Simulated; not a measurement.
A set of 12 reactions (carbene extrusion), with CCSD(T)/CBS values in kJ/mol:

```csv
reaction,ΔE
`CB1O[SiH]1N` → `N[SiH]1BO1` + `[CH2]` (triplet),492.1
`FCBr` → `FBr` + `[CH2]` (triplet),573.3
`[CH3][Ga]([NH2])[CH2]F` → `[CH2]` (triplet) + `[NH2][GaH][CH2]F`,474.5
`[CH3][Ga]([CH3])[CH]=O` → `[CH3][GaH][CH]=O` + `[CH2]` (triplet),474.4
`CC(Cl)CCl` → `CC(Cl)Cl` + `[CH2]` (triplet),451.5
`C[O][Ga]([SH])[O]C` → `[CH2]` (triplet) + `C[O][Ga]([OH])[SH]`,373.1
`CC1=NC1C` → `CC1C=N1` + `[CH2]` (triplet),468.9
`C[Si]SC` → `[CH2]` (triplet) + `CS[SiH]`,474.4
`CO[AsH][SiH3]` → `[CH2]` (triplet) + `O[AsH][SiH3]`,383.4
`C/C(F)=C/Br` → `F/C=C/Br` + `[CH2]` (triplet),464.9
`CN([SiH3])CF` → `[CH2]` (triplet) + `FCN[SiH3]`,406.1
`C=C(C)C(=O)OC` → `[CH2]` (triplet) + `C=C(C)C(=O)O`,393.5
```

Program: an electronic-structure code. Geometries: PBE0-D4/def2-TZVP. ΔE: electronic, gas phase. CBS: MP2 limit from def2 TZ/QZ plus the TZ coupled-cluster correction, frozen cores. This one scheme is used for every species. Double bonds are as drawn, so ΔE can hold a change between cis and trans. DFT in def2-TZVPP. B3LYP here is the variant with VWN-RPA as its local correlation; programs differ in this. Triplets are unrestricted, without spin–orbit coupling. For As, Br, Ga outer-core shells are correlated without core-valence functions, which leaves a few kJ/mol of doubt a bond. Scalar relativity is left out up to krypton. Each species was taken in one conformer, which may not be the lowest.

Q: Give the mean, mean absolute and largest difference (level minus CCSD(T)/CBS, kJ/mol) for: PBE-D4, r2SCAN-D4, PBE0-D4, ωB97X-V, B2PLYP, PBE0, B3LYP, HF/def2-TZVPP, SCS-MP2/def2-TZVPP, HF/def2-QZVPP, MP2/def2-QZVPP, SCS-MP2/def2-QZVPP, HF/CBS(def2), CCSD/CBS(def2). (Estimate.)

A: The calculation gave: 
| level | mean | mean absolute | largest |
| --- | --- | --- | --- |
| PBE-D4 | 5.8 | 6.2 | 11.5 |
| r2SCAN-D4 | -21.2 | 21.2 | -26.7 |
| PBE0-D4 | -2.2 | 3.0 | -7.6 |
| ωB97X-V | 10.4 | 10.4 | 15.7 |
| B2PLYP | -9.0 | 9.0 | -12.7 |
| PBE0 | -7.6 | 7.6 | -12.9 |
| B3LYP | -16.5 | 16.5 | -21.7 |
| HF/def2-TZVPP | -145.0 | 145.0 | -157.6 |
| SCS-MP2/def2-TZVPP | 2.6 | 2.6 | 5.4 |
| HF/def2-QZVPP | -145.4 | 145.4 | -158.2 |
| MP2/def2-QZVPP | 8.9 | 8.9 | 14.2 |
| SCS-MP2/def2-QZVPP | 9.9 | 9.9 | 11.1 |
| HF/CBS(def2) | -145.4 | 145.4 | -158.3 |
| CCSD/CBS(def2) | -11.2 | 11.2 | -12.1 |

The largest T1 diagnostic in the set is 0.016, for `CS[SiH]` (customary mark 0.02).

CCSD(T)/CBS is a level of theory with its own doubt, and the functionals carry their triple-zeta basis error, so these figures describe this set and don't rank the functionals.

Wall times of runs on species here (2 to 15 atoms): PBE-D4/def2-TZVPP single point (25 runs), 0.5 to 7 s each on 2 to 4 threads, plus one NVIDIA H100 GPU for 2 of the runs; CCSD(T)/def2-QZVPP single point (3 runs), 3.2 to 21 s each on 2 threads, plus one NVIDIA H100 GPU for 2 of the runs; MP2/def2-QZVPP single point (22 runs), 5.5 to 33 s each on 2 to 4 threads, plus one NVIDIA H100 GPU for 4 of the runs; PBE0-D4/def2-TZVP vibrational analysis (14 runs), 1.9 s to 13 min each on 2 to 4 threads. They ran on various AMD EPYC, Arm Neoverse and Intel Xeon processors (where recorded). Some hosts and some GPUs were shared, and the program was a development build.
